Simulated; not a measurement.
The structure below was handed to an optimiser as a first guess. Si(SiH3)4, start shape: trigonal monopyramidal.

```xyz
17

Si     0.0000     0.0000    -0.6286
Si     0.0000     0.0000     1.6726
H     -1.3951     0.0000     2.1666
H      0.6976    -1.2082     2.1666
H      0.6976     1.2082     2.1666
Si     2.3012     0.0000    -0.6286
H      2.7952     0.0000     0.7665
H      2.7952    -1.2082    -1.3262
H      2.7952     1.2082    -1.3262
Si    -1.1506     1.9929    -0.6286
H     -1.3976     2.4207    -2.0237
H     -2.4439     1.8166     0.0689
H     -0.3513     3.0248     0.0689
Si    -1.1506    -1.9929    -0.6286
H     -1.3976    -2.4207    -2.0237
H     -0.3513    -3.0248     0.0689
H     -2.4439    -1.8166     0.0689
```
Charge 0, spin multiplicity 1.

Calculation: PBE/def2-TZVP, restricted.

After 11 energy evaluations the energy has fallen by 12.6 kcal/mol and the intended bonds are there, in a shape that is tetrahedral. The end point (tetrahedral Si5 frame, one SiH3 group eclipsed): first-order saddle, 80i cm⁻¹. The lowest imaginary mode moves mainly H8, H9, H7.
Displaced along the imaginary mode, the structure relaxes by a further 0.70 kcal/mol and now the bonds are those of the previous point, in a shape that is tetrahedral (now against before: another conformation, H–Si–Si–Si torsions 59° against 0/60°). The end point (Td): minimum.

Final distances Si1–Si2 2.351 Å, Si1–Si6 2.351 Å, Si1–Si10 2.351 Å, Si1–Si14 2.351 Å; angles at Si1 109, 109, 109, 109, 110, 110°.

Bonds are judged by distance (1.2 times the sum of covalent radii, 1.32 for bridging hydrogen, 1.5 where pieces are held stiffly; atoms across a flat four-ring of two O, N, S or halogen bridges, and doubly bridged s-block atoms, are not joined).
